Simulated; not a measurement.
Cm XXIII, configuration [Xe] 4f14 5d6. Calculated with a radial shooting solver on a logarithmic mesh with Libxc functionals: scalar-relativistic Kohn-Sham, revPBE, spin-polarised, spherical densities, point nucleus; open shells are filled with parallel spins first (spin-orbit coupling, left out, can overturn this in heavy ions).

Local quantities along the radius. ELF = 1/(1 + alpha^2) is the electron localisation function; alpha = (tau - tau_W)/tau_unif compares the Pauli kinetic energy density with that of the uniform gas (summed over spins); -r V(r) is the screened charge that the Kohn-Sham potential of spin up presents (atomic units); s = |grad rho|/(2 (3 pi^2)^(1/3) rho^(4/3)) is the reduced gradient. tau is taken from the large components.

r (bohr)     ELF    alpha  -r V(r)       s
0.0007903  1.000  0.01783    95.53   1.078
0.001046   1.000  0.02048    95.34  0.9347
0.001373   0.999  0.02413    95.11  0.8302
0.001816   0.999  0.02966    94.80  0.7524
0.002384   0.999  0.03799    94.41  0.7020
0.003154   0.997  0.05210    93.88  0.6736
0.004173   0.994  0.07721    93.21  0.6677
0.005477   0.985   0.1239    92.37  0.6829
0.007247   0.952   0.2242    91.28  0.7167
0.009589   0.834   0.4468    89.90  0.7517
0.01259    0.565   0.8778    88.22  0.7331
0.01665    0.348    1.368    86.08  0.5718
0.02204    0.400    1.224    83.50  0.3461
0.02892    0.630   0.7661    80.49  0.2838
0.03827    0.747   0.5821    76.77  0.3666
0.05023    0.619   0.7846    72.52  0.4687
0.06646    0.361    1.330    67.48  0.3897
0.08794    0.488    1.025    61.91  0.2024
0.1154     0.702   0.6517    56.03  0.2935
0.1527     0.515   0.9705    49.62  0.4533
0.2021     0.332    1.420    43.15  0.2331
0.2652     0.662   0.7148    37.26  0.2038
0.3509     0.655   0.7264    31.96  0.4535
0.4643     0.328    1.432    27.90  0.5320
0.6095     0.571   0.8669    25.42  0.3871
0.8064     0.723   0.6197    23.84  0.7873
1.059      0.367    1.314    22.86   1.919
1.401      0.023    6.523    22.61   6.161
1.853      0.000    81.93    22.26   30.67

On this mesh the ELF has minima near r = 0.019, 0.066, 0.20, 0.46 bohr, which separate the shells, and maxima near 0.038 (0.75), 0.12 (0.70), 0.31 (0.72), 0.81 (0.72).

Cost: the calculation behind this took 0.3 s on one thread of Arm Neoverse V2. The host was shared with other jobs.
